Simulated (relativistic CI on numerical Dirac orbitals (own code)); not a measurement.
Level scheme of Mt18+

These numbers are calculated, not measured: Dirac-Coulomb-Breit CI, orbitals from a KLI potential per configuration, QED by a radiative potential, unscaled Slater integrals (own radial code, finite nucleus).

CI space (outside the closed core [Xe] 4f14 5d10 6p6): 5f⁵6s², 5f⁷, 5f⁶6s, 5f⁴6s²7s, 5f⁶7s, 5f⁵6s7s, 5f³6s²7s². Levels of other configurations are missing.

The lowest level is 5f⁵6s² ⁴G°5/2, with 36 % of that term; Hund's rules for 5f⁵6s² give ⁶H° with J = 5/2, of which the calculation keeps J, while another term leads.

```
No.  Configuration  Term     J   E (eV)   %  Next component (%)  Landé g
  1         5f⁵6s²   ⁴G°   5/2   0.0000  36              26 ⁶H°    0.672
  2         5f⁵6s²   ⁶H°   7/2   4.1900  52              32 ⁴G°    0.939
  3         5f⁵6s²   ⁶H°   5/2   4.9000  31              16 ⁶F°    0.933
  4         5f⁵6s²   ⁶F°   3/2   5.2513  39              34 ⁴F°    0.862
  5         5f⁵6s²   ⁶F°   1/2   5.8929  52              31 ⁴D°   -0.234
  6         5f⁵6s²   ⁶H°   9/2   6.3968  47              14 ⁴I°    1.026
  7         5f⁵6s²   ²L°  15/2   6.8523  26              22 ⁴M°    1.000
  8         5f⁵6s²   ⁶H°  11/2   7.2830  25              23 ⁴I°    1.035
  9         5f⁵6s²   ⁶F°   7/2   7.5959  33              19 ⁴F°    1.166
 10         5f⁵6s²   ⁴I°  13/2   7.6919  23              18 ⁴L°    1.026
 11         5f⁵6s²   ⁶F°   9/2   8.8584  21              17 ⁴G°    1.168
 12         5f⁵6s²   ⁶F°   5/2   9.7462  30              20 ⁴P°    1.342
 13         5f⁵6s²   ⁴G°  11/2  10.1505  29              17 ²H°    1.192
 14         5f⁵6s²   ⁴I°   9/2  10.6942  32              17 ²H°    0.990
 15         5f⁵6s²   ⁶H°   5/2  10.7151  23              21 ²F°    0.935
 16         5f⁵6s²   ⁴F°   3/2  11.0659  29              26 ⁶F°    1.106
 17         5f⁵6s²   ⁴M°  15/2  11.1879  33              29 ⁴I°    1.081
 18         5f⁵6s²   ⁴F°   3/2  11.2656  28              20 ⁶P°    1.308
 19         5f⁵6s²   ⁴K°  11/2  11.2721  35              31 ⁶H°    1.032
 20         5f⁵6s²   ⁶H°  13/2  11.5217  38              36 ⁴L°    1.050
 21         5f⁵6s²   ²P°   1/2  11.7347  59              33 ⁶F°    0.301
 22         5f⁵6s²   ⁴H°   7/2  12.0666  33              24 ²G°    0.965
 23         5f⁵6s²   ⁴M°  17/2  12.2064  56              19 ⁴L°    1.017
 24         5f⁵6s²   ⁴G°   7/2  12.5750  40              15 ⁶H°    1.009
 25         5f⁵6s²   ⁶F°   9/2  13.1492  28              27 ⁴I°    1.045
 26         5f⁵6s²   ⁴H°   9/2  13.3515  30              29 ⁴G°    1.041
 27         5f⁵6s²   ⁴L°  15/2  13.3965  51              23 ⁴K°    1.004
 28         5f⁵6s²   ²D°   5/2  13.3997  23              21 ²F°    1.061
 29         5f⁵6s²   ⁴M°  19/2  13.6466  38              31 ²N°    1.040
 30         5f⁵6s²   ⁴H°  11/2  13.7882  25              22 ⁴I°    1.078
```

Energies count from the lowest computed level; ° marks odd parity.

The mean weight of the leading LS term, summed over parents, in these 30 levels is 35 %, and that of the leading jj configuration (from the same eigenvectors) 77 %, so jj coupling describes them better and the LS labels are nominal.

At this charge energies of transitions that change n are usually good to better than 1 %, and those within a shell (Δn = 0) to a few per cent. Terms inside the open d or f shell come out 10 to 20 % too wide with unscaled integrals.

LS names give the leading component of a level, which can be under half, so a name can repeat, a term be missing and a line seem to break the LS rules.

Timing: the calculation behind this needed 1.8 s of wall time on one thread (processor not recorded).
